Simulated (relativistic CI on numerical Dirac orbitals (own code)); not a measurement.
## Slater and spin-orbit integrals, Md¹⁷⁺

These numbers are calculated, not measured: Dirac-Coulomb-Breit CI, KLI orbitals optimised for each configuration, model QED (radiative potential, 1s self-energy scaled to tabulated hydrogen-like ionisation energies), unscaled Slater integrals (own radial code, finite nucleus).

Slater integrals F^k, G^k are unscaled and averaged over j, outside the closed core [Xe] 4f14 5d10; ζ comes from projecting the Hamiltonian with its Breit term on Σ l·s of the shell.

- 5f4 6s2: F^2(5f,5f) = 126740, F^4(5f,5f) = 85639, F^6(5f,5f) = 64091, ζ(5f) = 7053.7 cm⁻¹; <r>(5f) = 0.8111, <r^2>(5f) = 0.7496 (bohr units).
- 5f3 6s2 6p: F^2(5f,5f) = 127610, F^4(5f,5f) = 86265, F^6(5f,5f) = 64584, ζ(5f) = 7322.6, F^2(5f,6p) = 84581, G^2(5f,6p) = 40287, G^4(5f,6p) = 33352, ζ(6p) = 176080 cm⁻¹; <r>(5f) = 0.8053, <r^2>(5f) = 0.7389, <r>(6p) = 1.166, <r^2>(6p) = 1.511 (bohr units).
- 5f6: F^2(5f,5f) = 125760, F^4(5f,5f) = 84947, F^6(5f,5f) = 63550, ζ(5f) = 6798.9 cm⁻¹; <r>(5f) = 0.8181, <r^2>(5f) = 0.7625 (bohr units).

Averages of the first 10 configurations, taken without configuration mixing, which lowers the lowest level and can move excited configurations by several eV; other configurations of the list can lie among them:

```
Configuration  Parity  States  Average energy above the lowest level (eV)
      5f4 6s2    even    1001                                        11.5
   5f3 6s2 6p    even    2184                                        33.1
          5f6    even    3003                                        73.4
    5f4 6s 6p     odd   12012                                        63.0
5f2 6s2 6p 7s     odd    1092                                       158.8
   5f3 6s2 7s     odd     728                                       133.3
  5f2 6s2 6p2    even    1365                                        57.0
   5f 6s2 6p3    even     280                                        83.0
   5f2 6s 6p3     odd    3640                                       112.6
5f 6s2 6p2 7s     odd     420                                       186.5
```

Time and hardware: the run behind this took 2.4 s (wall time) on one thread of Intel Xeon Platinum 8375C (Ice Lake). The host was shared with other jobs, which can slow a run.
